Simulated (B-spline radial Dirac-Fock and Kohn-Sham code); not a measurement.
**The L2-M45M45 Auger spectrum of Md⁴⁴⁺**

System: mendelevium as Md⁴⁴⁺ in the configuration [Kr] 4d10 4f11.

Method: Dirac-Fock (average of configuration) total-energy differences with a finite nucleus, the Breit interaction including its frequency dependence, and self-energy and vacuum-polarisation corrections. Computed with an atomic code on a B-spline grid. The two-hole levels come from diagonalising the Coulomb interaction among the jj configurations; intensities are independent-particle Coulomb rates. Kinetic energies are from the vacuum level. Electron correlation is not included. Open outer shells are spectators and are not coupled to the holes.

```tsv
kinetic energy (eV)	J	leading jj holes (weight)	leading LS term (weight)
15766.5	0	M4M4 (1.00)	³P0 (0.56)
15800.8	2	M4M4 (1.00)	³F2 (0.65)
16065.1	4	M4M5 (1.00)	¹G4 (0.83)
16066.2	1	M4M5 (1.00)	³P1 (1.00)
16072.7	2	M4M5 (1.00)	³P2 (0.51)
16086.8	3	M4M5 (1.00)	³F3 (1.00)
16318.6	0	M5M5 (1.00)	¹S0 (0.56)
16348.2	2	M5M5 (1.00)	¹D2 (0.48)
16360.4	4	M5M5 (1.00)	³F4 (0.83)
```

The intensity is shared as follows: 16065.1 eV 67.4 %, 15800.8 eV 18.0 %, 16086.8 eV 8.3 %, 15766.5 eV 1.7 %, 16348.2 eV 1.5 %, 16072.7 eV 1.3 %, 16066.2 eV 1.0 %, 16360.4 eV 0.7 %, 16318.6 eV 0.1 %.

The strongest line, by its leading LS label ¹G4, lies at 16065.1 eV. The mean weight of the leading component is 1.00 in jj and 0.71 in LS coupling, so jj labels describe these levels better.
